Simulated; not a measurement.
Reactions of `[F][Ga]([F])[Br]`.

Gas-phase electronic energies from the program, PBE0-D4/def2-TZVP geometries. CBS: MP2 limit from def2 TZ/QZ plus the TZ coupled-cluster correction, frozen cores. This one scheme is used for every species, atoms too. DFT in def2-TZVPP. Open shells (•) are unrestricted, without spin–orbit coupling. Spin–orbit coupling would lower the free atoms: a little for F; clearly for Br, Ga. Bonds to Br, Ga are less sure, by a few kJ/mol each and by 10 to 20 or more in all where they break to atoms, as the def2 sets lack core-valence functions. Scalar relativity is left out up to krypton. Each species was taken in one conformer, which may not be the lowest.

| reaction | B2PLYP (eV) | revPBE-D4 (eV) | ωB97X-V (eV) | r2SCAN-D4 (eV) |
| --- | --- | --- | --- | --- |
| `[F][Ga]([F])[Br]` + dimethylamine → `C[N](C)[Ga]([F])[Br]` + H–F | 0.34 | 0.25 | 0.34 | 0.32 |
| `[F][Ga]([F])[Br]` + HCl → `[F][Ga]([F])[Cl]` + HBr | 0.13 | 0.13 | 0.12 | 0.13 |
| `[F][Ga]([F])[Br]` → Br• + 2 F• + Ga• | 12.92 | 12.79 | 13.15 | 13.27 |
| `[F][Ga]([F])[Br]` + HBr → `[F][Ga]([Br])[Br]` + H–F | -0.44 | -0.50 | -0.44 | -0.47 |
| `[F][Ga]([F])[Br]` + HCl → `[F][Ga]([Cl])[Br]` + H–F | -0.32 | -0.38 | -0.33 | -0.35 |
| `[F][Ga]([F])[Br]` → Br• + `[F][Ga][F]`• | 3.74 | 3.62 | 3.88 | 3.84 |
| `[F][Ga]([F])[Br]` + CH₃OH → `C[O][Ga]([F])[F]` + HBr | 0.71 | 0.74 | 0.73 | 0.75 |
| `[F][Ga]([F])[Br]` + silanol → `[F][Ga]([F])[O][SiH3]` + HBr | 0.56 | 0.63 | 0.57 | 0.61 |
| `[F][Ga]([F])[Br]` + H₂O → `[OH][Ga]([F])[Br]` + H–F | 0.21 | 0.18 | 0.23 | 0.21 |
| `[F][Ga]([F])[Br]` + H–F → `[F][Ga]([F])[F]` + HBr | 0.48 | 0.54 | 0.49 | 0.51 |

Task: Give the CCSD(T)/CBS values in the same order. (Best estimate.)

Result: The calculation gave: 0.15, 0.14, 13.27, -0.55, -0.42, 4.06, 0.72, 0.55, 0.15, 0.58 eV.

Largest T1 diagnostic: 0.017, for `[F][Ga][F]`•.

Wall-clock times of runs on species here (2 to 12 atoms): revPBE-D4/def2-TZVPP single point (17 runs), 0.15 to 4.7 s each on 2 to 4 threads, plus one NVIDIA H100 GPU for one of the runs; PBE0-D4/def2-TZVP vibrational analysis (17 runs), 0.8 s to 5.2 min each on 2 to 4 threads, plus one NVIDIA H100 GPU for one of the runs. They ran on various AMD EPYC and Arm Neoverse processors (where recorded). Some hosts and some GPUs were shared, and the program was a development build.
